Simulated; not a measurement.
Input (B3LYP-D3(BJ)/def2-TZVP):

Input:
```yaml
crystal:
  periodic: [false, false, false]
  atoms:
    - {symbol: Sn, position_ang: [0.00544415, -0.03263132, 0.79195848]}
    - {symbol: H, position_ang: [-1.63392948, -0.27796750, -0.23277918]}
    - {symbol: H, position_ang: [1.02219267, -1.26651665, -0.32132235]}
    - {symbol: H, position_ang: [0.55213014, 1.53102283, -0.23431011]}
basis:
  gaussian:
    orbitals: def2-TZVP
hamiltonian:
  xc: b3lyp
  dispersion: d3bj
total_charge: -1
relax: {f_tol: 0.002, max_steps: 150}
```

Output:

```
Functional definition: B3LYP
integrals: 0.01 GiB planned
564 factors; their error is unknown
mean field: 0.14 GiB planned
mean field evaluation 1: about -5881.8801 eV, gradient 1.7e1 eV
mean field evaluation 2: about -5881.8016 eV, gradient 1.8e1 eV
mean field evaluation 4: about -5882.5582 eV, gradient 2.8e-1 eV
mean field evaluation 8: about -5882.6234 eV, gradient 4.8e-3 eV
mean field -5882.62337349 eV, -216.1824215903 hartree, gradient 3.5e-6 eV, S^2 0.000000; 0 other end points of the search recorded, 0 dependent functions left out
the calculation of the forces begins
reference -5882.62359290 eV, -216.1824296536 hartree; 13, 13 occupied and 55, 55 virtual orbitals, 564 factors
relax step   1: F+E_penalty+E_count = -5882.70639287 eV  Δ(F+E_penalty+E_count) = +0.000e0 eV  max|allowed force component| = 1.305e0 eV/Å  Δτ_max = 0.0000 Å  (23 SCF iters, accepted)
these checks for a lower state are left out or cut short: starts, cluster_reference, orbital_swaps, neighbouring_geometries, increment
integrals: 0.01 GiB planned
564 factors; their error is unknown
mean field: 0.14 GiB planned
mean field evaluation 16: about -5882.5457 eV, gradient 7.2e-1 eV
mean field -5882.61648579 eV, -216.1821684721 hartree, gradient 8.3e-6 eV, S^2 0.000000; 0 other end points of the search recorded, 0 dependent functions left out
the calculation of the forces begins
reference -5882.61669545 eV, -216.1821761770 hartree; 13, 13 occupied and 55, 55 virtual orbitals, 564 factors
relax step   2: F+E_penalty+E_count = -5882.69429080 eV  Δ(F+E_penalty+E_count) = +1.210e-2 eV  max|allowed force component| = 2.265e0 eV/Å  Δτ_max = 0.1945 Å  (30 SCF iters, rejected (line search))
these checks for a lower state are left out or cut short: starts, cluster_reference, orbital_swaps, neighbouring_geometries, increment
integrals: 0.01 GiB planned
564 factors; their error is unknown
mean field: 0.14 GiB planned
mean field -5882.82445101 eV, -216.1898110529 hartree, gradient 1.1e-5 eV, S^2 0.000000; 0 other end points of the search recorded, 0 dependent functions left out
the calculation of the forces begins
reference -5882.82466567 eV, -216.1898189417 hartree; 13, 13 occupied and 55, 55 virtual orbitals, 564 factors
relax step   3: F+E_penalty+E_count = -5882.90189544 eV  Δ(F+E_penalty+E_count) = -1.955e-1 eV  max|allowed force component| = 3.165e-1 eV/Å  Δτ_max = 0.0945 Å  (30 SCF iters, accepted)
these checks for a lower state are left out or cut short: starts, cluster_reference, orbital_swaps, neighbouring_geometries, increment
integrals: 0.01 GiB planned
564 factors; their error is unknown
mean field: 0.14 GiB planned
mean field evaluation 32: about -5882.7780 eV, gradient 1.0e-2 eV
mean field -5882.84241333 eV, -216.1904711559 hartree, gradient 1.1e-5 eV, S^2 0.000000; 0 other end points of the search recorded, 0 dependent functions left out
the calculation of the forces begins
reference -5882.84262686 eV, -216.1904790031 hartree; 13, 13 occupied and 55, 55 virtual orbitals, 564 factors
relax step   4: F+E_penalty+E_count = -5882.92031984 eV  Δ(F+E_penalty+E_count) = -1.842e-2 eV  max|allowed force component| = 2.911e-2 eV/Å  Δτ_max = 0.0559 Å  (26 SCF iters, accepted)
these checks for a lower state are left out or cut short: starts, cluster_reference, orbital_swaps, neighbouring_geometries, increment
integrals: 0.01 GiB planned
564 factors; their error is unknown
mean field: 0.14 GiB planned
mean field -5882.84284335 eV, -216.1904869590 hartree, gradient 1.1e-5 eV, S^2 0.000000; 0 other end points of the search recorded, 0 dependent functions left out
the calculation of the forces begins
reference -5882.84305706 eV, -216.1904948126 hartree; 13, 13 occupied and 55, 55 virtual orbitals, 564 factors
relax step   5: F+E_penalty+E_count = -5882.92070735 eV  Δ(F+E_penalty+E_count) = -3.875e-4 eV  max|allowed force component| = 4.961e-3 eV/Å  Δτ_max = 0.0065 Å  (28 SCF iters, accepted)
these checks for a lower state are left out or cut short: starts, cluster_reference, orbital_swaps, neighbouring_geometries, increment
integrals: 0.01 GiB planned
564 factors; their error is unknown
mean field: 0.14 GiB planned
mean field -5882.84285707 eV, -216.1904874631 hartree, gradient 2.2e-5 eV, S^2 0.000000; 0 other end points of the search recorded, 0 dependent functions left out
the calculation of the forces begins
reference -5882.84307085 eV, -216.1904953195 hartree; 13, 13 occupied and 55, 55 virtual orbitals, 564 factors
relax step   6: F+E_penalty+E_count = -5882.92070811 eV  Δ(F+E_penalty+E_count) = -7.582e-7 eV  max|allowed force component| = 5.211e-3 eV/Å  Δτ_max = 0.0024 Å  (19 SCF iters, accepted)
these checks for a lower state are left out or cut short: starts, cluster_reference, orbital_swaps, neighbouring_geometries, increment
integrals: 0.01 GiB planned
564 factors; their error is unknown
mean field: 0.14 GiB planned
mean field -5882.84285996 eV, -216.1904875694 hartree, gradient 7.0e-5 eV, S^2 0.000000; 0 other end points of the search recorded, 0 dependent functions left out
the calculation of the forces begins
reference -5882.84307370 eV, -216.1904954243 hartree; 13, 13 occupied and 55, 55 virtual orbitals, 564 factors
relax step   7: F+E_penalty+E_count = -5882.92071694 eV  Δ(F+E_penalty+E_count) = -8.829e-6 eV  max|allowed force component| = 4.894e-6 eV/Å  Δτ_max = 0.0012 Å  (17 SCF iters, accepted)
integrals: 0.01 GiB planned
564 factors; their error is unknown
mean field: 0.14 GiB planned
mean field evaluation 64: about -5882.8428 eV, gradient 1.6e-1 eV
mean field -5882.84285996 eV, -216.1904875694 hartree, gradient 7.0e-5 eV, S^2 0.000000; 1 other end points of the search recorded, 0 dependent functions left out
the calculation of the forces begins
reference -5882.84307370 eV, -216.1904954243 hartree; 13, 13 occupied and 55, 55 virtual orbitals, 564 factors
Total energy: -5882.92093068 eV, -216.1933566156 hartree
Atom 0 at     0.003877    -0.031751     0.747011 Å, force     0.000000     0.000000     0.000001 eV/Å
Atom 1 at    -1.506734    -0.256187    -0.219915 Å, force    -0.000005    -0.000001    -0.000000 eV/Å
Atom 2 at     0.941277    -1.166930    -0.301753 Å, force     0.000003    -0.000003    -0.000001 eV/Å
Atom 3 at     0.507417     1.408775    -0.221796 Å, force     0.000002     0.000004    -0.000000 eV/Å
Dipole moment:     0.007723    -0.008969     0.330822 e Å
```
